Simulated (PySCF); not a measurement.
Bond dissociation energies of 1,1-dimethylsiletane

Molecule: 1,1-dimethylsiletane, `C[Si]1(C)CCC1` (C5H12Si). Coordinates in Å; atoms count from 1 in this order:
```
C    -1.3482   -1.1164   -1.4188
Si   -0.3944   -0.1708   -0.1057
C    -1.5065    0.2261    1.3570
C     0.7049    1.2879   -0.6290
C     1.7873    0.6992    0.3159
C     1.3287   -0.7814    0.4100
H    -2.1973   -0.5207   -1.7912
H    -0.7054   -1.3667   -2.2765
H    -1.7533   -2.0561   -1.0099
H    -2.3622    0.8476    1.0478
H    -1.9061   -0.6941    1.8127
H    -0.9521    0.7755    2.1332
H     1.0091    1.1955   -1.6850
H     0.4160    2.3333   -0.4471
H     2.8267    0.8400   -0.0267
H     1.7163    1.1757    1.3076
H     1.7893   -1.3900   -0.3859
H     1.5054   -1.2858    1.3712
```

Computed at M06-2X/def2-TZVP // PBE0-D3(BJ)/def2-SVP with PySCF (density fitting, grid level 3). Zero-point and thermal terms (298.15 K, 1 bar) come from unscaled GFN2-xTB harmonic frequencies, with soft modes damped to free rotors in the entropy. These were taken at the GFN2-xTB minima.

| bond | r / Å | radicals | BDE(298 K) / kcal/mol | BDFE / kcal/mol | D₀ / kcal/mol | Dₑ / kcal/mol |
| --- | --- | --- | --- | --- | --- | --- |
| C1–Si2 | 1.878 | CH3• + `C[Si]1CCC1` | 88.3 | 77.1 | 87.2 | 92.5 |
| C5–H | 1.103 | `C[Si]1(C)C[CH]C1` + H• | 94.4 | 85.5 | 92.7 | 102.5 |
| C4–H | 1.103 | `C[Si]1(C)[CH]CC1` + H• | 96.4 | 87.8 | 94.8 | 103.7 |
| C1–H | 1.102 | `[CH2][Si]1(C)CCC1` + H• | 99.1 | 90.6 | 97.6 | 106.5 |

Homolysis to relaxed radicals in the gas phase; the table need not hold every single bond outside rings.

Weakest of these: C1–Si2 (88.3 kcal/mol); strongest: C1–H (99.1 kcal/mol).

Note: the order of C5–H and C4–H is undecided: the gaps lie inside the method's error (some 10 kJ/mol, one structure a species).

A run of the PySCF calculation behind this (18 atoms in its input) took 13 min (wall time) on one thread of Arm Neoverse V1, with a peak memory of 0.84 GiB. The host was shared with other jobs.
